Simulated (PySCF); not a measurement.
A species of formula C5H9ClSSi has this rotational fingerprint, computed with CAM-B3LYP/def2-SVPD in PySCF (dipole) on a GFN2-xTB geometry, gas phase:

- Rotational constants: A = 1752, B = 684.4, C = 585.5 MHz
- Dipole components: |μa| = 0.23 D, |μb| = 0.02 D, |μc| = 1.09 D
- Inertial defect: -163.76 u·Å²
- κ: -0.83

Problem. Which candidate fits, each taken in the one conformer that was computed?
A. `[CH2:1]=[C:2]([Cl:3])[C@@H:4]1[CH2:5][C@H:6]1[S:7][SiH3:8]` with C1–C2–C4–C5 -147°, C5–C6–S7–Si8 -81°
B. `[CH3:1][S:2][C:3]1=[CH:4][Si@@:5]([CH3:6])([Cl:7])[CH2:8]1` with C1–S2–C3–C4 1°
C. `[CH2:1]=[CH:2]/[CH:3]=[C:4](\[CH3:5])[S:6][SiH2:7][Cl:8]` with C1–C2–C3–C4 178°, C3–C4–S6–Si7 118°, C4–S6–Si7–Cl8 -42°
D. `[SiH3:1][CH2:2][C:3](=[S:4])[C:5]1([Cl:6])[CH2:7][CH2:8]1` with Si1–C2–C3–S4 -106°, C2–C3–C5–Cl6 -5°

Solution. C. It is C=C/C=C(\C)S[SiH2]Cl, an asymmetric top, point group C1. The candidates at the same level (rigid rotor, commonest isotopes):

```tsv
SMILES	A (MHz)	B (MHz)	C (MHz)	μa (D)	μb (D)	μc (D)	Δ (u·Å²)	point group	rotor
CSC1=C[Si@@](C)(Cl)C1	2526	573.1	546.8	1.02	1.41	1.16	-157.60	C1	near-prolate asymmetric top
[SiH3]CC(=S)C1(Cl)CC1	1365	1179	722.5	0.17	1.62	0.19	-99.54	C1	asymmetric top
C=C(Cl)[C@@H]1C[C@H]1S[SiH3]	2742	540.9	492.0	0.28	0.11	0.93	-91.46	C1	near-prolate asymmetric top
C=C/C=C(\C)S[SiH2]Cl	1752	684.4	585.5	0.23	0.02	1.09	-163.76	C1	asymmetric top
```

`[SiH3]CC(=S)C1(Cl)CC1` has B 72 % too high; `CSC1=C[Si@@](C)(Cl)C1` has A 44 % too high; `C=C(Cl)[C@@H]1C[C@H]1S[SiH3]` has A 57 % too high. No structure here is proved a minimum.

Run times: 4 timed runs behind this (TDDFT CAM-B3LYP/def2-SVPD; inputs of 17 atoms) took 2.2 to 2.5 min of wall time each, on one thread of Arm Neoverse N1. The hosts were shared, so the times are rough.
